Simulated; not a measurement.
Values are calculated unless marked as measured or tabulated.
All-electron atom: Tc XXXI in [Ne] 3s2 3p1 (the NIST ground configuration). Level of theory: scalar-relativistic Kohn-Sham, LDA (Slater exchange, VWN5 correlation), spin-polarised, spherical densities, finite nucleus; open shells are filled with parallel spins first (spin-orbit coupling, left out, can overturn this in heavy ions); Fermi nuclear charge, rms radius 4.4112 fm (a radial shooting solver on a logarithmic mesh with Libxc functionals).

Local quantities along the radius. ELF = 1/(1 + alpha^2) is the electron localisation function; alpha = (tau - tau_W)/tau_unif compares the Pauli kinetic energy density with that of the uniform gas (summed over spins). tau is taken from the large components.

| r (bohr) | ELF | alpha |
|---|---|---|
| 0.002254 | 1.000 | 0.01982 |
| 0.002797 | 1.000 | 0.02072 |
| 0.0035 | 1.000 | 0.02218 |
| 0.004343 | 0.999 | 0.02430 |
| 0.005434 | 0.999 | 0.02753 |
| 0.006744 | 0.999 | 0.03218 |
| 0.00837 | 0.998 | 0.03920 |
| 0.01047 | 0.997 | 0.05074 |
| 0.013 | 0.995 | 0.06923 |
| 0.01613 | 0.990 | 0.1016 |
| 0.02018 | 0.973 | 0.1651 |
| 0.02504 | 0.923 | 0.2885 |
| 0.03108 | 0.775 | 0.5392 |
| 0.03889 | 0.493 | 1.014 |
| 0.04826 | 0.306 | 1.507 |
| 0.06038 | 0.324 | 1.445 |
| 0.07494 | 0.532 | 0.9383 |
| 0.093 | 0.756 | 0.5688 |
| 0.1164 | 0.851 | 0.4177 |
| 0.1444 | 0.829 | 0.4547 |
| 0.1792 | 0.560 | 0.8865 |
| 0.2242 | 0.155 | 2.332 |
| 0.2783 | 0.198 | 2.012 |
| 0.3454 | 0.687 | 0.6750 |
| 0.4321 | 0.896 | 0.3414 |
| 0.5363 | 0.845 | 0.4277 |
| 0.6709 | 0.464 | 1.075 |
| 0.8327 | 0.044 | 4.651 |
| 1.033 | 0.001 | 37.84 |

On this mesh the ELF has minima near r = 0.054, 0.25 bohr, which separate the shells, and maxima near 0.13 (0.86), 0.43 (0.90).

Time and hardware: the calculation behind this took 0.14 s on one thread of Intel Xeon Platinum 8259CL. The host was shared with other jobs.
